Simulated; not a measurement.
Input:

Input:
```yaml
crystal:
  periodic: [false, false, false]
  atoms:
    - {symbol: Ta, position_ang: [0.08377737, 0.15091545, 0.05662965]}
    - {symbol: O, position_ang: [1.29835533, -0.89852219, -0.45810981]}
    - {symbol: F, position_ang: [-0.82470385, -0.77739098, 1.34254634]}
    - {symbol: F, position_ang: [-1.00891733, 0.35198536, -1.39466697]}
basis:
  gaussian:
    orbitals: def2-TZVPD
hamiltonian:
  xc: {name: wB97M-V}
total_charge: 1
magnetization: {spin_polarized: true, initial_magnetization: 2}
```

**Question.** Predict the final energy.

**Answer.** -331.61149 Eh (wB97M-V/def2-TZVPD). The basis has 163 functions.

This state (charge 1, triplet) is run at the relaxed geometry of the species with charge 1 and multiplicity 1, and is a spin state other than that species' own.
